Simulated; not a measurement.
The numbers below are computed, except where a source is named.
Species: Rg. Configuration: [Rn] 5f14 6d10 7d1 (a chosen configuration; the ground configuration is not known). Level of theory: scalar-relativistic Kohn-Sham, BLYP, spin-polarised, spherical densities, point nucleus; open shells are filled with parallel spins first (spin-orbit coupling, left out, can overturn this in heavy ions) (a radial shooting solver on a logarithmic mesh with Libxc functionals).

Unscreened Slater integrals over Kohn-Sham orbitals (hartree). They are taken over the spin-up orbitals. Empty in this configuration: 7s.

F0(7d,7d): 0.087176
F2(7d,7d): 0.047463
F4(7d,7d): 0.031466
F0(7d,6d): 0.11150
F2(7d,6d): 0.0089575
F4(7d,6d): 0.0024797
G0(7d,6d): 0.0013272
G2(7d,6d): 0.0015521
G4(7d,6d): 0.0012191
F0(7d,6p): 0.11220
F2(7d,6p): 0.0051306
G1(7d,6p): 0.0022304
G3(7d,6p): 0.0014749
F0(7d,5f): 0.11266
F2(7d,5f): 0.0026567
F4(7d,5f): 0.00080299
G1(7d,5f): 0.00051613
G3(7d,5f): 0.00048198
G5(7d,5f): 0.00039470
F0(7d,7s): 0.11080
G2(7d,7s): 0.0017057
F0(6d,6d): 0.50233
F2(6d,6d): 0.26298
F4(6d,6d): 0.17454
F0(6d,6p): 0.58750
F2(6d,6p): 0.28082
G1(6d,6p): 0.31034
G3(6d,6p): 0.19484
F0(6d,5f): 0.63736
F2(6d,5f): 0.18205
F4(6d,5f): 0.089135
G1(6d,5f): 0.060570
G3(6d,5f): 0.054347
G5(6d,5f): 0.043830
F0(6d,7s): 0.41393
G2(6d,7s): 0.15136
F0(6p,6p): 0.75045
F2(6p,6p): 0.41087
F0(6p,5f): 0.88104
F2(6p,5f): 0.35587
G2(6p,5f): 0.17168
G4(6p,5f): 0.13683
F0(6p,7s): 0.45020
G1(6p,7s): 0.051675
F0(5f,5f): 1.2354
F2(5f,5f): 0.62971
F4(5f,5f): 0.41998
F6(5f,5f): 0.31220
F0(5f,7s): 0.47201
G3(5f,7s): 0.019149
F0(7s,7s): 0.36893

Derived for the open shells (J is the average intra-shell exchange parameter used in DFT+U). 7d: Racah B = F2/49 - 5 F4/441 = 0.0006119 hartree, C = 35 F4/441 = 0.002497 hartree, C/B = 4.08, F4/F2 = 0.663, J = (F2 + F4)/14 = 0.005638 hartree.

The run behind this took 0.75 s (wall time) on one thread (processor not recorded).
